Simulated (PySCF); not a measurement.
Isomers of C2H9ClSSi3.

All values: CAM-B3LYP/def2-SVPD (PySCF) at GFN2-xTB geometries, gas phase, one conformer each. Core orbitals are frozen in the response; Δα² is half the sum of the squared differences of the principal polarisabilities.

(1) Rank by HOMO–LUMO gap, lowest first.
A. `[Cl:1][SiH2:2][Si@@H:3]1[CH2:4][SiH2:5][CH2:6][S:7]1` with Cl1–Si2–Si3–C4 -69°, Si2–Si3–C4–Si5 -121°, Si3–C4–Si5–C6 -19°, C4–Si5–C6–S7 40°, Si5–C6–S7–Si3 -40°
B. `[SiH3:1][C@@H:2]1[CH2:3][S:4][Si@H:5]1[SiH2:6][Cl:7]` with S4–Si5–Si6–Cl7 -179°, Si1–C2–C3–S4 -133°, C2–C3–S4–Si5 7°, C3–S4–Si5–Si6 -123°, Si1–C2–Si5–S4 128°
C. `[CH3:1][S:2][Si@@H:3]1[CH2:4][SiH2:5][Si@H:6]1[Cl:7]` with C1–S2–Si3–C4 168°
D. `[CH2:1]=[CH:2][Si@@H:3]([Cl:4])[SiH2:5][S:6][SiH3:7]` with C1–C2–Si3–Cl4 -154°, C2–Si3–Si5–S6 61°, Si3–Si5–S6–Si7 167°

(2) Rank by dipole moment, lowest first.
A. `[CH3:1][S:2][Si@@H:3]1[CH2:4][SiH2:5][Si@H:6]1[Cl:7]` with C1–S2–Si3–C4 168°
B. `[Cl:1][SiH2:2][Si@@H:3]1[CH2:4][SiH2:5][CH2:6][S:7]1` with Cl1–Si2–Si3–C4 -69°, Si2–Si3–C4–Si5 -121°, Si3–C4–Si5–C6 -19°, C4–Si5–C6–S7 40°, Si5–C6–S7–Si3 -40°
C. `[SiH3:1][C@@H:2]1[CH2:3][S:4][Si@H:5]1[SiH2:6][Cl:7]` with S4–Si5–Si6–Cl7 -179°, Si1–C2–C3–S4 -133°, C2–C3–S4–Si5 7°, C3–S4–Si5–Si6 -123°, Si1–C2–Si5–S4 128°

(3) Rank by polarisability anisotropy Δα, highest first.
A. `[CH2:1]=[CH:2][Si@@H:3]([Cl:4])[SiH2:5][S:6][SiH3:7]` with C1–C2–Si3–Cl4 -154°, C2–Si3–Si5–S6 61°, Si3–Si5–S6–Si7 167°
B. `[CH3:1][S:2][Si@@H:3]1[CH2:4][SiH2:5][Si@H:6]1[Cl:7]` with C1–S2–Si3–C4 168°
C. `[SiH3:1][C@@H:2]1[CH2:3][S:4][Si@H:5]1[SiH2:6][Cl:7]` with S4–Si5–Si6–Cl7 -179°, Si1–C2–C3–S4 -133°, C2–C3–S4–Si5 7°, C3–S4–Si5–Si6 -123°, Si1–C2–Si5–S4 128°
D. `[Cl:1][SiH2:2][Si@@H:3]1[CH2:4][SiH2:5][CH2:6][S:7]1` with Cl1–Si2–Si3–C4 -69°, Si2–Si3–C4–Si5 -121°, Si3–C4–Si5–C6 -19°, C4–Si5–C6–S7 40°, Si5–C6–S7–Si3 -40°

Answers

(1) C (7.52 eV), B (7.83 eV), A (8.23 eV), D (8.60 eV).

(2) A (0.46 D), C (1.29 D), B (1.92 D).

(3) A (8.79 Å³), D (7.08 Å³), B (6.28 Å³), C (6.05 Å³).

All values together:

```json
{"SMILES": "[SiH3][C@@H]1CS[Si@H]1[SiH2]Cl", "μ (D)": "1.29", "HOMO (eV)": "-8.07", "LUMO (eV)": "-0.24", "α (Å³)": "20.13", "Δα (Å³)": "6.05"}
{"SMILES": "CS[Si@@H]1C[SiH2][Si@H]1Cl", "μ (D)": "0.46", "HOMO (eV)": "-7.95", "LUMO (eV)": "-0.43", "α (Å³)": "20.98", "Δα (Å³)": "6.28"}
{"SMILES": "C=C[Si@@H](Cl)[SiH2]S[SiH3]", "μ (D)": "1.34", "HOMO (eV)": "-8.62", "LUMO (eV)": "-0.03", "α (Å³)": "20.82", "Δα (Å³)": "8.79"}
{"SMILES": "Cl[SiH2][Si@@H]1C[SiH2]CS1", "μ (D)": "1.92", "HOMO (eV)": "-8.06", "LUMO (eV)": "0.17", "α (Å³)": "19.99", "Δα (Å³)": "7.08"}
```

Conformers: `[SiH3:1][C@@H:2]1[CH2:3][S:4][Si@H:5]1[SiH2:6][Cl:7]` with S4–Si5–Si6–Cl7 -179°, Si1–C2–C3–S4 -133°, C2–C3–S4–Si5 7°, C3–S4–Si5–Si6 -123°, Si1–C2–Si5–S4 128°; `[CH3:1][S:2][Si@@H:3]1[CH2:4][SiH2:5][Si@H:6]1[Cl:7]` with C1–S2–Si3–C4 168°; `[CH2:1]=[CH:2][Si@@H:3]([Cl:4])[SiH2:5][S:6][SiH3:7]` with C1–C2–Si3–Cl4 -154°, C2–Si3–Si5–S6 61°, Si3–Si5–S6–Si7 167°; `[Cl:1][SiH2:2][Si@@H:3]1[CH2:4][SiH2:5][CH2:6][S:7]1` with Cl1–Si2–Si3–C4 -69°, Si2–Si3–C4–Si5 -121°, Si3–C4–Si5–C6 -19°, C4–Si5–C6–S7 40°, Si5–C6–S7–Si3 -40°.

Run times: 4 timed runs behind this (TDDFT CAM-B3LYP/def2-SVPD; inputs of 16 atoms) took 59 s to 2.2 min of wall time each, on one thread of Arm Neoverse N1 or Arm Neoverse V2. The hosts were shared, so the times are rough.
